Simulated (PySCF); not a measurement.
Ranking problems on computed properties.

All species are isolated and taken at one optimised geometry, non-relativistic unless stated; the electronic structure was computed with PySCF and density fitting.

The conformers computed, where there is a choice (atom-mapped SMILES and torsion angles):
- `[CH3:1][CH2:2][CH2:3][C@H:4]([CH3:5])[CH2:6][CH3:7]`: C1–C2–C3–C4 -176°, C2–C3–C4–C5 -64°, C3–C4–C6–C7 -171°
- `[CH3:1][CH2:2][PH:3][CH:4]1[CH2:5][CH2:6]1`: C1–C2–P3–C4 168°, C2–P3–C4–C5 -64°
- `[CH3:1][O:2][CH2:3][BH:4][F:5]`: C1–O2–C3–B4 -179°, O2–C3–B4–F5 -177°
- `[CH3:1][CH2:2][B:3]([Cl:4])[Cl:5]`: C1–C2–B3–Cl4 -4°
- `[CH:1]#[C:2]/[CH:3]=[CH:4]\[NH:5][CH:6]=[O:7]`: C3–C4–N5–C6 -179°, C4–N5–C6–O7 0°
- `[CH:1]#[C:2][C:3](=[O:4])[O:5][CH3:6]`: C2–C3–O5–C6 180°
- `[CH3:1][CH2:2][C@@H:3]([CH3:4])[O:5][C@@H:6]([CH3:7])[CH2:8][CH3:9]`: C1–C2–C3–C4 177°, C2–C3–O5–C6 153°, C3–O5–C6–C7 150°, O5–C6–C8–C9 172°
- `[O:1]=[C:2]([OH:3])[CH:4]1[CH:5]=[CH:6]1`: O1–C2–C4–C5 29°, H–O3–C2–O1 0°

Problem. Rank by static isotropic polarisability, lowest first (PBE0/def2-SVPD at PBE0-D3(BJ)/def2-SVP geometries).
A. `C#CC(=O)OC`
B. `CCPC1CC1`
C. `COCBF`
D. `CCC[C@H](C)CC`
E. `C1C[CH2][GeH2][CH2]1`
F. `C(/NC=O)=C/C#C`
G. `CCB(Cl)Cl`

Solution. C (45.6 au), A (55.0 au), G (66.1 au), E (77.3 au), F (79.0 au), B (86.4 au), D (88.6 au).

Problem. Give the two extremes of that set as polarisability volumes in Å³.

Solution. `COCBF`: 6.75 Å³; `CCC[C@H](C)CC`: 13.12 Å³.

Problem. Rank by smallest rotational constant, highest first (PBE0-D3(BJ)/def2-SVP).
A. `C1C[CH2][GeH2][CH2]1`
B. `CCB(Cl)Cl`
C. `CCC[C@H](C)CC`
D. `O=C(O)C1C=C1`
E. `CC[C@@H](C)O[C@@H](C)CC`
F. `O=C(OC)C#C`

Solution. D (2.443 GHz), A (2.035 GHz), F (1.966 GHz), B (1.400 GHz), C (0.989 GHz), E (0.790 GHz).

Problem. Rank by lowest singlet excitation, lowest first (TDDFT PBE0/def2-SVPD at PBE0-D3(BJ)/def2-SVP geometries).
A. `CCC[C@H](C)CC`
B. `C#C/C=C\NC=O`
C. `CC#[N+][BH2-]Cl`
D. `CCB(Cl)Cl`
E. `C1C[CH2][GeH2][CH2]1`

Solution. C (4.73 eV), B (4.88 eV), D (5.99 eV), E (7.14 eV), A (8.30 eV).

Problem. Rank by HOMO–LUMO gap, highest first (PBE0/def2-SVPD at PBE0-D3(BJ)/def2-SVP geometries).
A. `C#CC(OC)=O`
B. `CC#[N+][BH2-]Cl`
C. `C1C[CH2][GeH2][CH2]1`
D. `CCB(Cl)Cl`
E. `CCPC1CC1`
F. `C#C/C=C\NC=O`
G. `C(C[C@@H](CC)C)C`

Solution. G (9.39 eV), C (8.30 eV), D (7.66 eV), E (7.13 eV), A (6.93 eV), B (5.93 eV), F (5.32 eV).

Problem. By how much do the two ends of that ranking differ?

Solution. By 4.07 eV, between `CCC[C@H](C)CC` and `C#C/C=C\NC=O`.

Problem. Rank by HOMO energy, lowest first (PBE0/def2-SVPD at PBE0-D3(BJ)/def2-SVP geometries).
A. `C#C/C=C\NC=O`
B. `CCPC1CC1`
C. `CCC[C@H](C)CC`
D. `[CH2]1[GeH2][CH2]CC1`
E. `CCB(Cl)Cl`
F. `CC#[N+][BH2-]Cl`
G. `C#CC(=O)OC`

Solution. E (-8.97 eV), C (-8.59 eV), G (-8.38 eV), D (-7.81 eV), F (-7.03 eV), A (-6.72 eV), B (-6.56 eV).

Problem. By how much do the two ends of that ranking differ?

Solution. By 2.41 eV, between `CCPC1CC1` and `CCB(Cl)Cl`.

Problem. Rank by vertical ionisation energy, highest first (ΔSCF PBE0/def2-SVPD at PBE0-D3(BJ)/def2-SVP geometries).
A. `C1C[CH2][GeH2][CH2]1`
B. `CCB(Cl)Cl`
C. `COCBF`
D. `CCPC1CC1`
E. `CCC[C@H](C)CC`

Solution. B (10.99 eV), E (10.31 eV), C (10.08 eV), A (9.74 eV), D (8.51 eV).

Wall time of the runs: PBE0-D3(BJ)/def2-SVP geometry optimisation (6 runs, 10 to 27 atoms), 38 s to 3.2 min each; TDDFT PBE0/def2-SVPD (8 runs, 10 to 23 atoms), 22 s to 9.5 min each. They ran on one thread of Arm Neoverse V2 or Intel Xeon Platinum 8488C (where recorded). Each time covers all that its run computed. Some hosts were shared with other jobs.
